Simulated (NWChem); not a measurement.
|  | SMILES | formula | geometry optimised at |
|---|---|---|---|
| A | CO[SiH2]Cl | CH5ClOSi | PBE0/def2-SVP |
| B | [NH]=[Ti]([NH2])[Cl] | TiN2H3Cl | PBE0/def2-SVP |
| C | [Cl][Sc]([OH])[OH] | ScH2O2Cl | PBE-D3(BJ)/def2-SVP |
| D | [Al]([GeH3])([OH])[F] | AlGeH4OF | B3LYP/6-31G* (spherical d) |

### Question
Rank by dipole moment, lowest first, as NWChem gives it at PBE/STO-3G. Flexible species stand in one conformer each, which need not be the lowest.

### Answer
D (1.75 D), A (2.46 D), B (2.87 D), C (3.84 D)
